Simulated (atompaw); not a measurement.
## Which change was made? (Ac, PAW (atompaw))

Ac (Z = 89), PAW, made with atompaw 4.2.0.5 (PBE, scalar-relativistic). Core [Xe] 4f14 5d10, reference 5f0 6s2 6p6 6d1 7s1 7p0 (charge +1). Waves: 6s (bound): rc 2.65 bohr; 7s (bound): rc 2.40 bohr; 6p (bound): rc 2.60 bohr; 7p (bound, empty): rc 3.00 bohr; 6d (bound): rc 3.00 bohr; 6d channel at -0.2 Ry: rc 3.00 bohr; 5f (bound, empty): rc 1.95 bohr; 5f channel at 1.05 Ry: rc 1.95 bohr. Local part: troulliermartins scheme with l = 4 at 0 Ry, radius 2.25 bohr. Core correction: smooth core density matched at 3.00 bohr. Augmentation charge: besselshape compensation charge, radius 2.70 bohr; PAW radius 3.00 bohr; waves and projectors: custom polynom2 7 10 vanderbiltortho.

Cutoffs, loose and tight: the cutoffs (Ry, on a coarse ladder) from which the occupation-weighted sum of valence levels, in a spherical-Bessel basis at the reference potential, stays within 10 and 1 mRy of its value at 400 Ry. They see the waves, projectors and local potential, not the compensation charge or the core.

The base gives: outcome: generated; cutoff, loose: 30 Ry; cutoff, tight: 60 Ry; bound ghosts: s.

(1) After one change the result is: outcome: generated; cutoff, loose: 25 Ry; cutoff, tight: 60 Ry; bound ghosts: s, p. Which change was it?
A. local potential troulliermartins scheme with l = 4 at 0 Ry, radius 1.82 bohr
B. local potential troulliermartins scheme with l = 4 at 0 Ry, radius 1.62 bohr
C. local potential troulliermartins scheme with l = 4 at 0 Ry, radius 2.06 bohr

Results:

(1) A. The others give: local potential troulliermartins scheme with l = 4 at 0 Ry, radius 1.62 bohr → outcome: generated; cutoff, loose: 35 Ry; cutoff, tight: 60 Ry; bound ghosts: s, p, d | local potential troulliermartins scheme with l = 4 at 0 Ry, radius 2.06 bohr → outcome: generated; cutoff, loose: 30 Ry; cutoff, tight: 60 Ry; bound ghosts: s, p.

Timing: 4 timed runs behind this took 27 to 28 s of wall time each, on one thread (processor not recorded).
